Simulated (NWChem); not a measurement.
System: AlH$_{4}$OF; SMILES of its parts O.[F][AlH2]

Excerpt of the output:

```
             Northwest Computational Chemistry Package (NWChem) 7.3.0
             --------------------------------------------------------

                             Geometry "geometry" -> ""
                             -------------------------

 Output coordinates in angstroms (scale by  1.889725989 to convert to a.u.)

  No.       Tag          Charge          X              Y              Z
 ---- ---------------- ---------- -------------- -------------- --------------
    1 Al                  13.0000     0.69194800    -0.21644900     0.03693200
    2 H                    1.0000     1.45069500    -0.32272700     1.42510600
    3 H                    1.0000     1.43128600     0.04488500    -1.35235800
    4 F                    9.0000    -0.77028100    -1.08122600    -0.06693500
    5 O                    8.0000    -0.43661200     1.45019500     0.13468500
    6 H                    1.0000    -1.31580600     1.03685400     0.08062900
    7 H                    1.0000    -0.36157500     2.04839700    -0.62103500

 Effective nuclear repulsion energy (a.u.)     112.7696185469

  xc_inp: hfexch multiplicative factor not found.
                              NWChem Property Module
                              ----------------------

  itol2e modified to match energy
  convergence criterion.

                                 NWChem DFT Module
                                 -----------------

 Summary of "ao basis" -> "ao basis" (spherical)
 ------------------------------------------------------------------------------
       Tag                 Description            Shells   Functions and Types
 ---------------- ------------------------------  ------  ---------------------
 Al                         def2-svp                 8       18   4s3p1d
 H                          def2-svp                 3        5   2s1p
 F                          def2-svp                 6       14   3s2p1d
 O                          def2-svp                 6       14   3s2p1d

  itol2e modified to match energy
  convergence criterion.

[...]

          -----------------------
          Electric field gradient
          -----------------------

 1 a.u. = 0.324123 10**(16) esu/cm**3  ( or statvolts/cm**2 ) = 0.97174 10**(22) v/m**2

 ------------------------------------------------------------
   Atom      X         Y         Z
 ------------------------------------------------------------
    1 Al   1.30759  -0.40903   0.06979
 ------------------------------------------------------------

 Electric field gradient in molecular frame (a.u.)
         XX             YY             ZZ             XY             XZ             YZ
 ------------------------------------------------------------------------------------------
        0.064912      -0.690484       0.625573       0.288722       0.065457      -0.179388

 Principal components (a.u.) and orientation
 of principal axis w.r.t. absolute frame                      Asymmetry parameter eta
 --------------------------------------------------------------------------------------
       -0.813523       0.650938       0.162585                       0.600293

       -0.318363       0.050798       0.946607
        0.938803      -0.121630       0.322266
        0.131506       0.991275      -0.008967

 ------------------------------------------------------------
   Atom      X         Y         Z
 ------------------------------------------------------------
    2 H    2.74142  -0.60987   2.69306
 ------------------------------------------------------------

 Electric field gradient in molecular frame (a.u.)
         XX             YY             ZZ             XY             XZ             YZ
 ------------------------------------------------------------------------------------------
        0.017145       0.055047      -0.072192       0.006205      -0.072331       0.009320

 Principal components (a.u.) and orientation
 of principal axis w.r.t. absolute frame                      Asymmetry parameter eta
 --------------------------------------------------------------------------------------
       -0.113275       0.057859       0.055416                       0.021568

        0.486345       0.816625      -0.310793
       -0.066171       0.389094       0.918818
        0.871258      -0.426297       0.243271

 ------------------------------------------------------------
   Atom      X         Y         Z
 ------------------------------------------------------------
    3 H    2.70474   0.08482  -2.55559
 ------------------------------------------------------------

 Electric field gradient in molecular frame (a.u.)
         XX             YY             ZZ             XY             XZ             YZ
 ------------------------------------------------------------------------------------------
        0.019968       0.047488      -0.067457      -0.010485       0.067311       0.024483

 Principal components (a.u.) and orientation
 of principal axis w.r.t. absolute frame                      Asymmetry parameter eta
 --------------------------------------------------------------------------------------
       -0.108513       0.057577       0.050936                       0.061197

       -0.468200       0.774690      -0.425022
       -0.167630       0.394394       0.903523
        0.867577       0.494275      -0.054794

 ------------------------------------------------------------
   Atom      X         Y         Z
 ------------------------------------------------------------
    4 F   -1.45562  -2.04322  -0.12649
 ------------------------------------------------------------

[...]
```

Level: Hartree-Fock/def2-SVP. All runs use the structure optimised with PBE0/def2-SVP. NWChem prints the field gradient with the sign opposite to the second derivative of the potential.

Write an input that gives this output.

One answer among several that fit: the input that was run:
```
start job
memory heap 200 mb stack 900 mb global 1100 mb
geometry units angstroms noautosym nocenter noautoz
  Al     0.691948    -0.216449     0.036932
  H      1.450695    -0.322727     1.425106
  H      1.431286     0.044885    -1.352358
  F     -0.770281    -1.081226    -0.066935
  O     -0.436612     1.450195     0.134685
  H     -1.315806     1.036854     0.080629
  H     -0.361575     2.048397    -0.621035
end
basis spherical
  Al library def2-svp
  H library def2-svp
  F library def2-svp
  O library def2-svp
end
dft
  xc hfexch
  iterations 150
end
property
  efieldgrad
end
task dft property
```
